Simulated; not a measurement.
Pa V, 87 electrons, occupied as [Rn] 5f1. All-electron calculation, scalar-relativistic Kohn-Sham, r2SCAN, spin-polarised, spherical densities, finite nucleus; open shells are filled with parallel spins first (spin-orbit coupling, left out, can overturn this in heavy ions); meta-GGA in the generalised Kohn-Sham scheme; Fermi nuclear charge, rms radius 5.6995 fm. Program: a radial shooting solver on a logarithmic mesh with Libxc functionals.

Local quantities along the radius. ELF = 1/(1 + alpha^2) is the electron localisation function; alpha = (tau - tau_W)/tau_unif compares the Pauli kinetic energy density with that of the uniform gas (summed over spins); -r V(r) is the screened charge that the Kohn-Sham potential of spin up presents (atomic units). tau is taken from the large components.

r (bohr),ELF,alpha,-r V(r)
0.00136,0.999,0.02460,90.20
0.001843,0.999,0.02975,89.89
0.002498,0.999,0.03808,89.48
0.003385,0.997,0.05240,88.92
0.004551,0.994,0.07815,88.21
0.006168,0.983,0.1320,87.26
0.00836,0.939,0.2540,86.03
0.01133,0.772,0.5439,84.42
0.01535,0.453,1.098,82.24
0.02064,0.338,1.400,79.80
0.02798,0.526,0.9492,76.65
0.03792,0.731,0.6060,72.82
0.05139,0.666,0.7087,68.13
0.06909,0.381,1.276,62.70
0.09364,0.474,1.053,56.58
0.1269,0.707,0.6432,49.82
0.172,0.451,1.103,42.30
0.2331,0.387,1.258,34.85
0.3134,0.712,0.6359,27.96
0.4247,0.523,0.9553,21.38
0.5756,0.353,1.354,16.11
0.7801,0.656,0.7237,12.10
1.049,0.424,1.165,8.908
1.421,0.475,1.051,6.878
1.926,0.722,0.6208,5.675
2.611,0.472,1.058,4.698
3.538,0.037,5.133,4.277
4.757,0.000,69.46,4.098

On this mesh the ELF has minima near r = 0.021, 0.080, 0.20, 0.49, 1.2 bohr, which separate the shells, and maxima near 0.044 (0.74), 0.13 (0.71), 0.31 (0.71), 0.78 (0.66), 1.9 (0.72).

Timing: the calculation behind this needed 0.34 s of wall time on one thread (processor not recorded).
